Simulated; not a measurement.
Geometry (Å), basis 6-31G*:
```xyz
2

Cl     0.00000     0.00000    -1.71954
Br     0.00000     0.00000     0.83520
```

Output of a run of the program:

```
WARN dft: RAYON_NUM_THREADS=1 ignored (pool sized by the plan → 1); use --threads N
Functional definition: HF
integrals: 0.03 GiB planned
499 factors; integrals over basis functions are off by at most 3.5e-4 eV
mean field: 0.19 GiB planned
mean field evaluation 1: about -82490.7093 eV, gradient 6.8e0 eV
mean field evaluation 2: about -82490.7408 eV, gradient 6.8e0 eV
mean field evaluation 4: about -82491.1568 eV, gradient 1.8e0 eV
mean field evaluation 8: about -82491.0382 eV, gradient 2.8e-1 eV
mean field evaluation 16: about -82491.7307 eV, gradient 4.0e-5 eV
mean field evaluation 32: about -82491.0397 eV, gradient 5.7e-3 eV
mean field evaluation 64: about -82489.2789 eV, gradient 1.2e1 eV
mean field evaluation 96: about -82490.4073 eV, gradient 1.0e-5 eV
mean field evaluation 128: about -82491.6762 eV, gradient 1.5e0 eV
mean field evaluation 160: about -82491.6568 eV, gradient 1.8e0 eV
mean field evaluation 192: about -82485.9503 eV, gradient 1.1e1 eV
mean field evaluation 224: about -82491.7307 eV, gradient 3.9e-4 eV
mean field evaluation 256: about -82483.6818 eV, gradient 1.8e1 eV
mean field evaluation 288: about -82490.2043 eV, gradient 7.3e-3 eV
mean field evaluation 320: about -82491.4299 eV, gradient 2.3e0 eV
mean field evaluation 352: about -82491.0397 eV, gradient 7.1e-2 eV
mean field evaluation 384: about -82490.2043 eV, gradient 1.4e-3 eV
mean field evaluation 416: about -82488.7772 eV, gradient 1.8e-1 eV
mean field evaluation 448: about -82490.4073 eV, gradient 7.1e-4 eV
mean field evaluation 480: about -82488.2760 eV, gradient 7.5e0 eV
mean field evaluation 512: about -82490.2042 eV, gradient 1.0e-1 eV
mean field evaluation 544: about -82489.8636 eV, gradient 4.2e0 eV
mean field evaluation 576: about -82488.7778 eV, gradient 2.6e-3 eV
mean field evaluation 608: about -82491.7307 eV, gradient 9.3e-4 eV
mean field evaluation 640: about -82485.2311 eV, gradient 1.3e1 eV
mean field evaluation 672: about -82490.2043 eV, gradient 1.8e-3 eV
mean field evaluation 704: about -82490.4069 eV, gradient 1.6e-1 eV
mean field evaluation 736: about -82489.5461 eV, gradient 8.2e-4 eV
mean field -82491.73065767 eV, -3031.5151867662 hartree, gradient 2.4e-6 eV, S^2 2.014587; 22 other end points of the search recorded, 0 dependent functions left out
determinant -82491.73065767 eV, -3031.5151867662 hartree, with singles and doubles -82498.37884229 eV, -3031.7595030447 hartree
determinant -82491.60756837 eV, -3031.5106633176 hartree, with singles and doubles -82498.27617163 eV, -3031.7557299674 hartree
determinant -82491.03973653 eV, -3031.4897958824 hartree, with singles and doubles -82498.37548720 eV, -3031.7593797471 hartree
determinant -82490.76654309 eV, -3031.4797562088 hartree, with singles and doubles -82497.12912896 eV, -3031.7135769266 hartree
determinant -82490.40734833 eV, -3031.4665560448 hartree, with singles and doubles -82496.85896832 eV, -3031.7036487065 hartree
determinant -82490.20432309 eV, -3031.4590950048 hartree, with singles and doubles -82496.59716564 eV, -3031.6940276354 hartree
determinant -82489.54614482 eV, -3031.4349073994 hartree, with singles and doubles -82497.12351709 eV, -3031.7133706944 hartree
determinant -82488.77783138 eV, -3031.4066724013 hartree, with singles and doubles -82496.53477665 eV, -3031.6917348821 hartree
determinant -82491.73065767 eV, -3031.5151867662 hartree, with singles and doubles -82498.39941485 eV, -3031.7602590721 hartree
determinant -82491.60756837 eV, -3031.5106633176 hartree, with singles and doubles -82498.30781734 eV, -3031.7568929256 hartree
determinant -82491.03973653 eV, -3031.4897958824 hartree, with singles and doubles -82498.38180751 eV, -3031.7596120144 hartree
19 core orbitals not correlated
reference -82491.73065767 eV, -3031.5151867662 hartree; 8, 6 occupied and 27, 29 virtual orbitals, 499 factors
second order -5.76647934 eV of doubles, -0.00000000 eV of singles
coupled cluster: 0.11 GiB planned
cycle   1  -6.66875857 eV  change   -1.4e-6 eV  update   1.6e-6
perturbative correction -0.18504439 eV, -0.0068002559 hartree
Total energy: -82498.58446063 eV, -3031.7670593792 hartree
```

Problem. Write an input that produces this run.

Solution. Several could match; the one computed here: 
Input:
```yaml
crystal:
  periodic: [false, false, false]
  atoms:
    - {symbol: Cl, position_ang: [-0.00000000, -0.00000000, -1.71953890]}
    - {symbol: Br, position_ang: [0.00000000, 0.00000000, 0.83520461]}
basis:
  gaussian:
    orbitals: 6-31G*
magnetization: {spin_polarized: true, initial_magnetization: 2}
correlation: {method: ccsd_t, electrons: outside_noble_gas}
```
